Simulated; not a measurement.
Np33+, 60 electrons, occupied as [Kr] 4d10 4f14. Method: Dirac Kohn-Sham, PBE, spin-unpolarised, spherical densities, point nucleus; computed with a radial shooting solver on a logarithmic mesh with Libxc functionals.

Radial electron density D(r) = 4 pi r^2 rho(r):

r (bohr),D(r) (e/bohr)
0.001257,32.89
0.001417,38.06
0.001611,44.28
0.001816,50.81
0.002048,58.02
0.002309,65.88
0.002603,74.35
0.002935,83.33
0.003336,93.30
0.003761,102.8
0.00424,112.1
0.004781,121.0
0.00539,129.0
0.006078,135.8
0.006908,141.2
0.007788,144.1
0.008781,144.9
0.009901,143.5
0.01116,140.2
0.01269,135.5
0.01431,130.9
0.01613,127.4
0.01819,126.3
0.0205,128.7
0.02312,135.0
0.02628,145.7
0.02963,157.7
0.0334,169.1
0.03766,177.1
0.04246,179.3
0.04788,174.7
0.05441,164.1
0.06135,152.7
0.06917,145.0
0.07799,144.7
0.08794,152.3
0.09995,164.6
0.1127,172.6
0.1271,170.4
0.1433,156.3
0.1615,135.1
0.1821,115.8
0.207,106.5
0.2334,109.5
0.2631,117.6
0.2967,121.1
0.3345,113.0
0.3771,93.37
0.4286,65.68
0.4833,40.79
0.5449,21.82
0.6144,9.964
0.6927,3.841
0.781,1.230
0.8877,0.2904
1.001,0.05893
1.128,0.009181

D(r) has 4 maxima, at r = 0.00864, 0.0415, 0.117, 0.292 bohr, and minima at 0.0179, 0.0737, 0.212 bohr, inside which lie 2.09, 10.92, 30.69 electrons.

The run behind this needed 0.15 s on one thread (processor not recorded).
